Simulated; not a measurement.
Consider the redistribution: `OBB[SiH3]` + `C[O][Mg][F]` → `[F][Mg][O][SiH3]` + `CBBO`.

Program: an electronic-structure code. Geometries: PBE0-D4/def2-TZVP. ΔE: electronic, gas phase. CBS: MP2 limit from def2 TZ/QZ plus the TZ coupled-cluster correction, frozen cores. Functionals use def2-TZVPP. B3LYP here is the variant with VWN-RPA as its local correlation; programs differ in this. HSE06 is defined as in plane-wave codes. For Mg outer-core shells are correlated without core-valence functions, which leaves a few kJ/mol of doubt a bond. Each species was taken in one conformer, which may not be the lowest.

```tsv
level	ΔE (eV)	difference from CCSD(T)/CBS
LDA (SPW92)	-2.15	0.25
PBE-D4	-2.13	0.27
revPBE-D4	-2.12	0.28
BLYP-D4	-2.22	0.18
r2SCAN-D4	-2.32	0.08
B97M-V	-2.33	0.07
PBE0-D4	-2.22	0.18
B3LYP-D4	-2.29	0.11
r2SCANh-D4	-2.34	0.06
r2SCAN0-D4	-2.36	0.04
HSE06-D4	-2.22	0.18
BHLYP-D4	-2.39	0.01
CAM-B3LYP-D4	-2.35	0.05
ωB97X-V	-2.29	0.11
ωB97M-V	-2.37	0.03
B2PLYP	-2.38	0.02
PBE-QIDH	-2.37	0.03
PBE	-2.13	0.27
revPBE	-2.11	0.29
BLYP	-2.22	0.18
r2SCAN	-2.32	0.08
PBE0	-2.22	0.18
B3LYP	-2.30	0.10
r2SCANh	-2.34	0.06
r2SCAN0	-2.36	0.04
HSE06	-2.22	0.18
BHLYP	-2.39	0.01
CAM-B3LYP	-2.35	0.05
LC-ωPBE	-2.29	0.11
RPA@PBE/def2-TZVPP	-2.30	0.10
MP2/def2-SVP	-2.26	0.14
CCSD(T)/def2-SVP	-2.11	0.29
HF/def2-TZVPP	-2.45	-0.05
CCSD/def2-TZVPP	-2.38	0.02
CCSD(T)/def2-TZVPP	-2.36	0.04
HF/def2-QZVPP	-2.47	-0.07
MP2/def2-QZVPP	-2.53	-0.13
SCS-MP2/def2-QZVPP	-2.49	-0.09
HF/CBS(def2)	-2.47	-0.07
MP2/CBS(def2)	-2.54	-0.14
CCSD(T)/CBS	-2.40	0
```

Largest T1 diagnostic among the species: 0.014.

At CCSD(T), def2-SVP lies +0.29 eV from the extrapolated value and def2-TZVPP +0.04 eV. From r2SCAN to r2SCAN0 (25 % exact exchange), in def2-TZVPP and without D4, ΔE moves by −0.04 eV.

CCSD(T)/CBS has its own doubt, a few kJ/mol and more with outer-core shells, so smaller differences from it don't rank the levels.

Wall-clock times of runs on species here (7 to 10 atoms): revPBE-D4/def2-TZVPP single point (4 runs), 1.6 to 2.4 s each; BHLYP-D4/def2-TZVPP single point (4 runs), 2.1 to 3.7 s each; CCSD(T)/def2-SVP single point (4 runs), 2.8 to 3.5 s each; r2SCAN0-D4/def2-TZVPP single point (4 runs), 3.5 to 5.5 s each; wB97M-V/def2-TZVPP single point (4 runs), 8.5 to 14 s each; PBE0-D4/def2-TZVP vibrational analysis (4 runs), 67 s to 2.2 min each. They ran on 2 threads of Arm Neoverse V1 or Arm Neoverse V2 (where recorded). Some hosts were shared, and the program was a development build.
